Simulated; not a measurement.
Relaxation of TiCl2(OSiH3) (intended: SMILES [SiH3][O][Ti]([Cl])[Cl]; torsions set: Cl2-Ti1-O4-Si5 = 60 deg, Ti1-O4-Si5-H6 = 120 deg). Method: PBE0/def2-TZVP, unrestricted.

Input:
```yaml
crystal:
  periodic: [false, false, false]
  atoms:
    - { symbol: Ti, position_ang: [0.8234, 0.5316, 1.4177] }
    - { symbol: Cl, position_ang: [0.811, -0.7664, 3.0903] }
    - { symbol: Cl, position_ang: [1.9231, 2.322, 1.6731] }
    - { symbol: O, position_ang: [0.2687, 0.0754, -0.1321] }
    - { symbol: Si, position_ang: [-0.7574, -0.4371, -1.2821] }
    - { symbol: H, position_ang: [-0.8481, 0.63, -2.2938] }
    - { symbol: H, position_ang: [-2.0519, -0.6841, -0.6344] }
    - { symbol: H, position_ang: [-0.1688, -1.6714, -1.8388] }
basis:
  gaussian: { orbitals: def2-TZVP }
hamiltonian:
  xc: pbe0
magnetization:
  spin_polarized: true
  initial_magnetization: 1
relax:
  f_tol: 0.004
  max_steps: 150
  escape_saddle: false
```

Output:

```
[...]
integrals: 0.18 GiB planned
1553 factors; their error is unknown
mean field: 2.17 GiB planned
mean field evaluation 1: about -58116.3730 eV, gradient 4.2e1 eV
mean field evaluation 2: about -58092.5881 eV, gradient 9.0e1 eV
mean field evaluation 4: about -58121.7747 eV, gradient 1.1e1 eV
mean field evaluation 8: about -58122.3158 eV, gradient 1.6e-1 eV
mean field evaluation 16: about -58122.5522 eV, gradient 2.4e-3 eV
mean field evaluation 32: about -58122.5522 eV, gradient 5.1e-5 eV
mean field -58122.55222323 eV, -2135.9643973227 hartree, gradient 2.6e-6 eV, S^2 0.754018; 4 other end points of the search recorded, 0 dependent functions left out
the calculation of the forces begins
reference -58122.55226519 eV, -2135.9643988648 hartree; 41, 40 occupied and 164, 165 virtual orbitals, 1553 factors
relax step   1: F+E_penalty+E_count = -58122.55222323 eV  Δ(F+E_penalty+E_count) = +0.000e0 eV  max|allowed force component| = 1.613e0 eV/Å  Δτ_max = 0.0000 Å  (116 SCF iters, accepted)
these checks for a lower state are left out or cut short: starts, cluster_reference, orbital_swaps, neighbouring_geometries, increment
integrals: 0.17 GiB planned
1553 factors; their error is unknown
mean field: 2.16 GiB planned
mean field -58122.86099428 eV, -2135.9757444497 hartree, gradient 1.4e-5 eV, S^2 0.754498; 0 other end points of the search recorded, 0 dependent functions left out
the calculation of the forces begins
reference -58122.86103601 eV, -2135.9757459831 hartree; 41, 40 occupied and 164, 165 virtual orbitals, 1553 factors
relax step   2: F+E_penalty+E_count = -58122.86099428 eV  Δ(F+E_penalty+E_count) = -3.088e-1 eV  max|allowed force component| = 7.294e-1 eV/Å  Δτ_max = 0.1418 Å  (64 SCF iters, accepted)
these checks for a lower state are left out or cut short: starts, cluster_reference, orbital_swaps, neighbouring_geometries, increment
integrals: 0.17 GiB planned
1553 factors; their error is unknown
mean field: 2.15 GiB planned
mean field evaluation 64: about -58122.8845 eV, gradient 6.4e-6 eV
mean field -58122.88454200 eV, -2135.9766098122 hartree, gradient 6.4e-6 eV, S^2 0.754604; 0 other end points of the search recorded, 0 dependent functions left out
the calculation of the forces begins
reference -58122.88458381 eV, -2135.9766113487 hartree; 41, 40 occupied and 164, 165 virtual orbitals, 1553 factors
relax step   3: F+E_penalty+E_count = -58122.88454200 eV  Δ(F+E_penalty+E_count) = -2.355e-2 eV  max|allowed force component| = 1.669e-1 eV/Å  Δτ_max = 0.0536 Å  (66 SCF iters, accepted)
these checks for a lower state are left out or cut short: starts, cluster_reference, orbital_swaps, neighbouring_geometries, increment
integrals: 0.17 GiB planned
1553 factors; their error is unknown
mean field: 2.15 GiB planned
mean field -58122.90129544 eV, -2135.9772254900 hartree, gradient 1.9e-5 eV, S^2 0.754580; 0 other end points of the search recorded, 0 dependent functions left out
the calculation of the forces begins
reference -58122.90133735 eV, -2135.9772270302 hartree; 41, 40 occupied and 164, 165 virtual orbitals, 1553 factors
relax step   4: F+E_penalty+E_count = -58122.90129544 eV  Δ(F+E_penalty+E_count) = -1.675e-2 eV  max|allowed force component| = 1.511e-1 eV/Å  Δτ_max = 0.1864 Å  (67 SCF iters, accepted)
these checks for a lower state are left out or cut short: starts, cluster_reference, orbital_swaps, neighbouring_geometries, increment
integrals: 0.17 GiB planned
1553 factors; their error is unknown
mean field: 2.15 GiB planned
mean field -58122.90364098 eV, -2135.9773116867 hartree, gradient 2.1e-5 eV, S^2 0.754579; 0 other end points of the search recorded, 0 dependent functions left out
the calculation of the forces begins
reference -58122.90368289 eV, -2135.9773132271 hartree; 41, 40 occupied and 164, 165 virtual orbitals, 1553 factors
relax step   5: F+E_penalty+E_count = -58122.90364098 eV  Δ(F+E_penalty+E_count) = -2.346e-3 eV  max|allowed force component| = 1.618e-2 eV/Å  Δτ_max = 0.0581 Å  (63 SCF iters, accepted)
these checks for a lower state are left out or cut short: starts, cluster_reference, orbital_swaps, neighbouring_geometries, increment
integrals: 0.17 GiB planned
1553 factors; their error is unknown
mean field: 2.15 GiB planned
mean field -58122.90404766 eV, -2135.9773266321 hartree, gradient 4.0e-6 eV, S^2 0.754582; 0 other end points of the search recorded, 0 dependent functions left out
the calculation of the forces begins
reference -58122.90408956 eV, -2135.9773281719 hartree; 41, 40 occupied and 164, 165 virtual orbitals, 1553 factors
relax step   6: F+E_penalty+E_count = -58122.90404766 eV  Δ(F+E_penalty+E_count) = -4.067e-4 eV  max|allowed force component| = 2.939e-2 eV/Å  Δτ_max = 0.0219 Å  (71 SCF iters, accepted)
these checks for a lower state are left out or cut short: starts, cluster_reference, orbital_swaps, neighbouring_geometries, increment
integrals: 0.17 GiB planned
1553 factors; their error is unknown
mean field: 2.15 GiB planned
mean field evaluation 96: about -58122.9042 eV, gradient 1.1e-1 eV
mean field -58122.90422082 eV, -2135.9773329957 hartree, gradient 1.6e-5 eV, S^2 0.754587; 0 other end points of the search recorded, 0 dependent functions left out
the calculation of the forces begins
reference -58122.90426270 eV, -2135.9773345346 hartree; 41, 40 occupied and 164, 165 virtual orbitals, 1553 factors
relax step   7: F+E_penalty+E_count = -58122.90422082 eV  Δ(F+E_penalty+E_count) = -1.732e-4 eV  max|allowed force component| = 3.563e-2 eV/Å  Δτ_max = 0.0528 Å  (65 SCF iters, accepted)
these checks for a lower state are left out or cut short: starts, cluster_reference, orbital_swaps, neighbouring_geometries, increment
integrals: 0.17 GiB planned
1553 factors; their error is unknown
mean field: 2.15 GiB planned
mean field -58122.90423327 eV, -2135.9773334534 hartree, gradient 1.6e-5 eV, S^2 0.754585; 0 other end points of the search recorded, 0 dependent functions left out
the calculation of the forces begins
reference -58122.90427516 eV, -2135.9773349924 hartree; 41, 40 occupied and 164, 165 virtual orbitals, 1553 factors
relax step   8: F+E_penalty+E_count = -58122.90423327 eV  Δ(F+E_penalty+E_count) = -1.245e-5 eV  max|allowed force component| = 2.460e-2 eV/Å  Δτ_max = 0.0091 Å  (57 SCF iters, accepted)
these checks for a lower state are left out or cut short: starts, cluster_reference, orbital_swaps, neighbouring_geometries, increment
integrals: 0.17 GiB planned
1553 factors; their error is unknown
mean field: 2.15 GiB planned
mean field -58122.90441104 eV, -2135.9773399861 hartree, gradient 2.2e-5 eV, S^2 0.754579; 0 other end points of the search recorded, 0 dependent functions left out
the calculation of the forces begins
reference -58122.90445292 eV, -2135.9773415251 hartree; 41, 40 occupied and 164, 165 virtual orbitals, 1553 factors
relax step   9: F+E_penalty+E_count = -58122.90441104 eV  Δ(F+E_penalty+E_count) = -1.778e-4 eV  max|allowed force component| = 3.856e-3 eV/Å  Δτ_max = 0.0093 Å  (65 SCF iters, accepted)
integrals: 0.17 GiB planned
1553 factors; their error is unknown
mean field: 2.15 GiB planned
mean field evaluation 128: about -58122.6680 eV, gradient 5.9e-2 eV
mean field evaluation 160: about -58122.8991 eV, gradient 5.3e-1 eV
mean field -58122.90441104 eV, -2135.9773399861 hartree, gradient 2.2e-5 eV, S^2 0.754579; 5 other end points of the search recorded, 0 dependent functions left out
the calculation of the forces begins
reference -58122.90445292 eV, -2135.9773415251 hartree; 41, 40 occupied and 164, 165 virtual orbitals, 1553 factors
Total energy: -58122.90445292 eV, -2135.9773415251 hartree
Atom 0 at     0.923938     0.508284     1.516480 Å, force     0.000876     0.000985     0.001832 eV/Å
Atom 1 at     0.945678    -0.833372     3.273884 Å, force    -0.000027     0.000384     0.000112 eV/Å
Atom 2 at     1.994461     2.442625     1.523453 Å, force     0.000188     0.000281     0.000698 eV/Å
Atom 3 at     0.029303     0.019373     0.061246 Å, force    -0.001815    -0.001900    -0.003856 eV/Å
Atom 4 at    -0.793729    -0.434443    -1.297319 Å, force     0.001117     0.000309     0.000963 eV/Å
Atom 5 at    -0.757524     0.676406    -2.279859 Å, force    -0.000282    -0.000034     0.000506 eV/Å
Atom 6 at    -2.197849    -0.739639    -0.928419 Å, force     0.000680     0.000312     0.000299 eV/Å
Atom 7 at    -0.144278    -1.639232    -1.869565 Å, force    -0.000737    -0.000337    -0.000554 eV/Å
Dipole moment:    -0.234441    -0.125906    -0.380522 e Å
```

Vibrations at the relaxed geometry, end of the output:

```
Total energy: -58122.90443798 eV, -2135.9773409761 hartree
Atom 0 at     0.923938     0.508284     1.516480 Å, force     0.001022     0.001124     0.001967 eV/Å
Atom 1 at     0.945678    -0.833372     3.273884 Å, force    -0.000042     0.000423     0.000024 eV/Å
Atom 2 at     1.994460     2.442625     1.523453 Å, force     0.000024     0.000034     0.000635 eV/Å
Atom 3 at     0.029303     0.019373     0.061246 Å, force    -0.001760    -0.001796    -0.003817 eV/Å
Atom 4 at    -0.793729    -0.434443    -1.297319 Å, force     0.001093     0.000267     0.000950 eV/Å
Atom 5 at    -0.757524     0.676406    -2.279859 Å, force    -0.000284    -0.000028     0.000518 eV/Å
Atom 6 at    -2.197849    -0.739639    -0.928419 Å, force     0.000683     0.000317     0.000284 eV/Å
Atom 7 at    -0.144278    -1.639232    -1.869565 Å, force    -0.000736    -0.000342    -0.000560 eV/Å
Dipole moment:    -0.234441    -0.125905    -0.380522 e Å
Vibrations: 8.43 37.59 50.54 96.37 141.25 171.71 352.56 495.48 515.06 716.45 718.95 949.99 952.22 954.01 1053.16 2238.69 2244.03 2244.05 cm⁻¹, zero-point energy 0.864204 eV
```

Outcome: the intended bonds are there; very flat minimum (lowest mode 8 cm⁻¹; its symmetry is not resolved). The multiplicity was held at 2; other spin states were not compared, and one may lie lower. <S²> = 0.75. Bonds are judged by distance (1.2 times the sum of covalent radii, 1.32 for bridging hydrogen, 1.5 where pieces are held stiffly; atoms across a flat four-ring of two O, N, S or halogen bridges, and doubly bridged s-block atoms, are not joined).
